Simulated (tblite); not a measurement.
C₄H₉O₂S (charge +1).
Bonds: C1–S2, S2–C3, S2–C4, C4–C5, C5–O6 (double), C5–O7. Hydrogens: H8, H9, H10 on C1; H11, H12, H13 on C3; H14, H15 on C4; H16 on O7.
Bond orders are those of one Lewis drawing.

Computed with GFN2-xTB (tblite), gas phase: Langevin dynamics at 300 K from the optimised GFN2-xTB geometry, time step 0.5 fs, friction 0.01 fs⁻¹, 2000 steps.

Start geometry:
```
atom  x, y, z in Å
C1     -0.707    1.621    0.149
S2     -0.713   -0.095    0.712
C3     -2.073   -0.736   -0.301
C4      0.694   -0.783   -0.228
C5      1.934   -0.269    0.499
O6      1.816    0.493    1.419
O7      3.047   -0.743    0.005
H8     -0.653    1.679   -0.933
H9     -1.620    2.090    0.505
H10     0.146    2.117    0.606
H11    -2.114   -1.815   -0.184
H12    -3.001   -0.311    0.071
H13    -1.942   -0.477   -1.347
H14     0.682   -0.464   -1.270
H15     0.657   -1.872   -0.187
H16     3.840   -0.426    0.473
```

The statistics below take the 31 frames saved every 25 fs from 250 to 1000 fs; their kinetic temperature (all 3N coordinates) averages 285 K.

Problem. Give the mean, spread and extremes of the bond lengths.

Solution. 
| bond | start (Å) | mean (Å) | standard deviation (Å) | shortest (Å) | longest (Å) |
| --- | --- | --- | --- | --- | --- |
| C1–S2 | 1.805 | 1.811 | 0.030 | 1.761 | 1.884 |
| S2–C3 | 1.812 | 1.825 | 0.043 | 1.745 | 1.901 |
| S2–C4 | 1.827 | 1.842 | 0.036 | 1.756 | 1.913 |
| C4–C5 | 1.527 | 1.533 | 0.024 | 1.497 | 1.590 |
| C5=O6 | 1.201 | 1.202 | 0.017 | 1.164 | 1.229 |
| C5–O7 | 1.308 | 1.311 | 0.017 | 1.273 | 1.344 |
| C1–H8 | 1.085 | 1.089 | 0.029 | 1.040 | 1.145 |
| C1–H9 | 1.087 | 1.092 | 0.019 | 1.051 | 1.121 |
| C1–H10 | 1.087 | 1.093 | 0.025 | 1.053 | 1.144 |
| C3–H11 | 1.086 | 1.091 | 0.028 | 1.037 | 1.139 |
| C3–H12 | 1.086 | 1.094 | 0.039 | 1.024 | 1.177 |
| C3–H13 | 1.085 | 1.091 | 0.023 | 1.051 | 1.132 |
| C4–H14 | 1.090 | 1.096 | 0.027 | 1.040 | 1.145 |
| C4–H15 | 1.091 | 1.092 | 0.027 | 1.028 | 1.149 |
| O7–H16 | 0.974 | 0.978 | 0.022 | 0.943 | 1.023 |

Problem. Give the same statistics for bond angles, one of each kind among heavy atoms.

Solution. 
```json
{"angle": "C1–S2–C3", "start (°)": "99.5", "mean (°)": "100.0", "standard deviation (°)": "4.3", "smallest (°)": "93.5", "largest (°)": "110.8"}
{"angle": "C1–S2–C4", "start (°)": "101.2", "mean (°)": "101.6", "standard deviation (°)": "4.0", "smallest (°)": "93.6", "largest (°)": "108.4"}
{"angle": "C3–S2–C4", "start (°)": "99.0", "mean (°)": "99.9", "standard deviation (°)": "5.1", "smallest (°)": "92.0", "largest (°)": "107.8"}
{"angle": "S2–C4–C5", "start (°)": "104.7", "mean (°)": "105.1", "standard deviation (°)": "4.5", "smallest (°)": "98.8", "largest (°)": "117.1"}
{"angle": "C4–C5–O6", "start (°)": "120.0", "mean (°)": "120.2", "standard deviation (°)": "3.5", "smallest (°)": "113.9", "largest (°)": "127.4"}
{"angle": "C4–C5–O7", "start (°)": "112.9", "mean (°)": "112.8", "standard deviation (°)": "3.2", "smallest (°)": "104.0", "largest (°)": "118.4"}
{"angle": "O6–C5–O7", "start (°)": "127.1", "mean (°)": "126.6", "standard deviation (°)": "2.2", "smallest (°)": "122.3", "largest (°)": "131.3"}
```

Problem. Follow the torsions C1–S2–C4–C5 and S2–C4–C5–O6 through every second one of these frames.

Solution. 
| t (fs) | C1–S2–C4–C5 (°) | S2–C4–C5–O6 (°) |
| --- | --- | --- |
| 250 | 57 | 13 |
| 300 | 64 | 4 |
| 350 | 65 | -8 |
| 400 | 91 | -28 |
| 450 | 79 | -9 |
| 500 | 81 | -11 |
| 550 | 80 | -23 |
| 600 | 76 | -14 |
| 650 | 83 | -17 |
| 700 | 78 | -8 |
| 750 | 83 | -2 |
| 800 | 74 | 14 |
| 850 | 72 | 19 |
| 900 | 58 | 41 |
| 950 | 66 | 40 |
| 1000 | 63 | 29 |

Largest departure from the start value over all these frames: C1–S2–C4–C5 19° (start 76°), S2–C4–C5–O6 45° (start -4°).

Problem. How widely does the potential energy scatter, against a harmonic estimate?

Solution. Mean 0.54 eV above the start, standard deviation 0.099 eV, range 0.36 to 0.77 eV. For 42 classical harmonic modes at 300 K the canonical values are 42kT/2 = 0.54 eV and kT·√(42/2) = 0.118 eV.

The run is classical and short, so these are rough statistics of one trajectory.

The cost below is that of the whole dynamics run. The run took 9.5 s wall on one thread, Intel Xeon 6975P-C (x86_64), no GPU, shared host, and the process peaked at 0.18 GiB of memory.
